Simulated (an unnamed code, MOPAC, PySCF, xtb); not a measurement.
Complex: PH3 (SMILES P) (first 4 atoms) with HI (SMILES I); geometry from B3LYP-D3(BJ)/def2-TZVP, rigid monomers moved along the line of their centres of mass till P1···H6 is 2.32 Å.
(charge 0, multiplicity 1):
```json
[
 {"atom": "P", "x (Å)": "-0.4959", "y (Å)": "-0.5533", "z (Å)": "0.4139"},
 {"atom": "H", "x (Å)": "-1.8481", "y (Å)": "-0.6696", "z (Å)": "0.0101"},
 {"atom": "H", "x (Å)": "-0.1615", "y (Å)": "0.3996", "z (Å)": "-0.5789"},
 {"atom": "H", "x (Å)": "-0.0545", "y (Å)": "-1.6663", "z (Å)": "-0.3421"},
 {"atom": "I", "x (Å)": "0.4868", "y (Å)": "-0.0598", "z (Å)": "4.2111"},
 {"atom": "H", "x (Å)": "0.0859", "y (Å)": "-0.2641", "z (Å)": "2.6437"}
]
```

| level | interaction energy (meV) | cost |
|---|---|---|
| GFN-FF | -127.8 | - |
| PM7 | 66.6 | - |
| HF/STO-3G (no counterpoise) | -69.6 | - |
| HF/def2-SVPD | 118.8 | - |
| HF/def2-TZVPPD | 129.9 | - |
| r2SCAN-D3(BJ)/def2-TZVPPD | -106.1 | ×2 |
| r2SCAN-D4/def2-TZVPPD | -102.0 | ×2 |
| PBE0/def2-TZVPPD | -84.2 | ×2 |
| PBE0-D3(BJ)/def2-TZVPPD | -129.3 | ×2 |
| PBE0-D4/def2-TZVPPD | -124.1 | ×2 |
| wB97X-V/def2-TZVPPD | -45.9 | ×4 |
| MP2/def2-TZVPPD | -49.3 | - |
| MP2/CBS(def2-TZVPPD, def2-QZVPPD) | -84.8 | - |
| MP2/CBS(def2-TZVPPD, def2-QZVPPD) + ΔCCSD(T)/def2-TZVPPD | -39.9 | ×20 |

The rows run from -129.3 (PBE0-D3(BJ)/def2-TZVPPD) to 129.9 meV (HF/def2-TZVPPD). The dispersion term adds -45.1 in PBE0-D3(BJ), -39.8 in PBE0-D4.

Interaction energies are E(AB) − E(A) − E(B) at the monomers' geometry in the complex; basis-set methods are counterpoise corrected. Rows marked so take none.

Frozen-core correlation. Filled d and f shells under p-block atoms count as core. CBS(a, b) extrapolates the correlation energy as X⁻³ and adds the Hartree–Fock energy of set b. Rows in STO-3G carry no dispersion term and start afresh at each structure; the Pople sets are all-electron and without relativity. The state reached by PM7 isn't checked; PM7 holds dispersion and hydrogen-bond terms.

The values were computed with the unnamed code with Gaussian orbitals; MOPAC for PM7 (differences of heats of formation); PySCF for STO-3G rows, the dispersion terms; xtb for the GFN methods.  In def2 rows elements past Kr take small-core potentials, without spin–orbit coupling.

Costs are rough ratios of core time to PBE/def2-TZVPPD (about 3 s over the structures, on one shared machine); a dash marks a level with no comparable run of its own.
